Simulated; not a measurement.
Es10+, configuration [Hg] 5f7 6p2. All-electron calculation, scalar-relativistic Kohn-Sham, PBE, spin-unpolarised, spherical densities, point nucleus. Program: a radial shooting solver on a logarithmic mesh with Libxc functionals.

Normalised radial functions P(r) = r R(r), r in bohr:

| r | 6s | 7s |
|---|---|---|
| 0.00108 | 0.1020 | 0.0593 |
| 0.001452 | 0.1189 | 0.0692 |
| 0.001967 | 0.1365 | 0.0794 |
| 0.002645 | 0.1519 | 0.0884 |
| 0.003585 | 0.1625 | 0.0945 |
| 0.004819 | 0.1629 | 0.0947 |
| 0.006531 | 0.1462 | 0.0850 |
| 0.008781 | 0.1060 | 0.0616 |
| 0.0119 | 0.0345 | 0.0200 |
| 0.016 | -0.0619 | -0.0361 |
| 0.02169 | -0.1688 | -0.0982 |
| 0.02916 | -0.2370 | -0.1379 |
| 0.03951 | -0.2071 | -0.1203 |
| 0.05312 | -0.0413 | -0.0236 |
| 0.072 | 0.2103 | 0.1228 |
| 0.0968 | 0.3379 | 0.1961 |
| 0.1312 | 0.1324 | 0.0746 |
| 0.1764 | -0.2972 | -0.1753 |
| 0.239 | -0.4422 | -0.2523 |
| 0.3214 | 0.0464 | 0.0421 |
| 0.4356 | 0.6314 | 0.3657 |
| 0.5856 | 0.3882 | 0.1627 |
| 0.7936 | -0.5709 | -0.4027 |
| 1.067 | -1.1401 | -0.4743 |
| 1.446 | -0.8748 | 0.2219 |
| 1.944 | -0.3409 | 0.8387 |
| 2.635 | -0.0597 | 0.6846 |
| 3.543 | -0.0042 | 0.2252 |
| 4.801 | -0.0001 | 0.0260 |
| 6.455 | 0.0000 | 0.0009 |

6s: eigenvalue -203.13 eV, 5 radial nodes at r = 0.0133, 0.0560, 0.144, 0.315, 0.668 bohr, <r> = 1.17 bohr, 90 % of the charge inside 1.63 bohr. 7s (empty): eigenvalue -102.05 eV, 6 radial nodes at r = 0.0133, 0.0559, 0.144, 0.312, 0.640, 1.34 bohr, <r> = 2.13 bohr, 90 % of the charge inside 2.92 bohr.

Run time: the calculation behind this took 0.19 s of wall time on one thread (processor not recorded).
